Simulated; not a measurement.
Input (B3LYP-D3(BJ)/def2-TZVP):

Input:
```yaml
crystal:
  periodic: [false, false, false]
  atoms:
    - {symbol: F, position_ang: [0.08932389, -0.02403281, -0.83908629]}
    - {symbol: Ge, position_ang: [-0.02653906, 0.04356679, 0.85968125]}
basis:
  gaussian:
    orbitals: def2-TZVP
hamiltonian:
  xc: b3lyp
  dispersion: d3bj
total_charge: 1
relax: {f_tol: 0.002, max_steps: 150}
```

Output:

```
Functional definition: B3LYP
integrals: 0.02 GiB planned
545 factors; their error is unknown
mean field: 0.18 GiB planned
mean field evaluation 1: about -59211.9405 eV, gradient 1.1e2 eV
mean field evaluation 2: about -58972.3420 eV, gradient 2.5e2 eV
mean field evaluation 4: about -59229.4892 eV, gradient 1.1e1 eV
mean field evaluation 8: about -59229.5760 eV, gradient 8.7e-2 eV
mean field evaluation 16: about -59229.8021 eV, gradient 6.4e-5 eV
mean field -59229.80212937 eV, -2176.6550808524 hartree, gradient 6.4e-5 eV, S^2 0.000000; 0 other end points of the search recorded, 0 dependent functions left out
the calculation of the forces begins
reference -59229.80228202 eV, -2176.6550864621 hartree; 20, 20 occupied and 59, 59 virtual orbitals, 545 factors
relax step   1: F+E_penalty+E_count = -59229.82730175 eV  Δ(F+E_penalty+E_count) = +0.000e0 eV  max|allowed force component| = 5.625e-1 eV/Å  Δτ_max = 0.0000 Å  (26 SCF iters, accepted)
these checks for a lower state are left out or cut short: starts, cluster_reference, orbital_swaps, neighbouring_geometries, increment
integrals: 0.02 GiB planned
545 factors; their error is unknown
mean field: 0.18 GiB planned
mean field -59229.80595735 eV, -2176.6552215283 hartree, gradient 1.6e-5 eV, S^2 0.000000; 0 other end points of the search recorded, 0 dependent functions left out
the calculation of the forces begins
reference -59229.80610987 eV, -2176.6552271330 hartree; 20, 20 occupied and 59, 59 virtual orbitals, 545 factors
relax step   2: F+E_penalty+E_count = -59229.83113374 eV  Δ(F+E_penalty+E_count) = -3.832e-3 eV  max|allowed force component| = 2.617e-1 eV/Å  Δτ_max = 0.0046 Å  (28 SCF iters, accepted)
these checks for a lower state are left out or cut short: starts, cluster_reference, orbital_swaps, neighbouring_geometries, increment
integrals: 0.02 GiB planned
545 factors; their error is unknown
mean field: 0.18 GiB planned
mean field evaluation 32: about -59229.8070 eV, gradient 1.6e-5 eV
mean field -59229.80696744 eV, -2176.6552586484 hartree, gradient 1.6e-5 eV, S^2 0.000000; 0 other end points of the search recorded, 0 dependent functions left out
the calculation of the forces begins
reference -59229.80711984 eV, -2176.6552642487 hartree; 20, 20 occupied and 59, 59 virtual orbitals, 545 factors
relax step   3: F+E_penalty+E_count = -59229.83214719 eV  Δ(F+E_penalty+E_count) = -1.013e-3 eV  max|allowed force component| = 8.184e-3 eV/Å  Δτ_max = 0.0040 Å  (28 SCF iters, accepted)
these checks for a lower state are left out or cut short: starts, cluster_reference, orbital_swaps, neighbouring_geometries, increment
integrals: 0.02 GiB planned
545 factors; their error is unknown
mean field: 0.18 GiB planned
mean field -59229.80696849 eV, -2176.6552586868 hartree, gradient 1.1e-5 eV, S^2 0.000000; 0 other end points of the search recorded, 0 dependent functions left out
the calculation of the forces begins
reference -59229.80712089 eV, -2176.6552642873 hartree; 20, 20 occupied and 59, 59 virtual orbitals, 545 factors
relax step   4: F+E_penalty+E_count = -59229.83214812 eV  Δ(F+E_penalty+E_count) = -9.271e-7 eV  max|allowed force component| = 1.600e-3 eV/Å  Δτ_max = 0.0001 Å  (18 SCF iters, accepted)
integrals: 0.02 GiB planned
545 factors; their error is unknown
mean field: 0.18 GiB planned
mean field -59229.80696849 eV, -2176.6552586868 hartree, gradient 2.2e-5 eV, S^2 0.000000; 1 other end points of the search recorded, 0 dependent functions left out
the calculation of the forces begins
reference -59229.80712089 eV, -2176.6552642873 hartree; 20, 20 occupied and 59, 59 virtual orbitals, 545 factors
Total energy: -59229.83230051 eV, -2176.6561896216 hartree
Atom 0 at     0.088750    -0.023698    -0.830678 Å, force    -0.000109     0.000064     0.001600 eV/Å
Atom 1 at    -0.025966     0.043232     0.851273 Å, force     0.000109    -0.000064    -0.001600 eV/Å
Dipole moment:    -0.041944     0.024472     0.614978 e Å
```
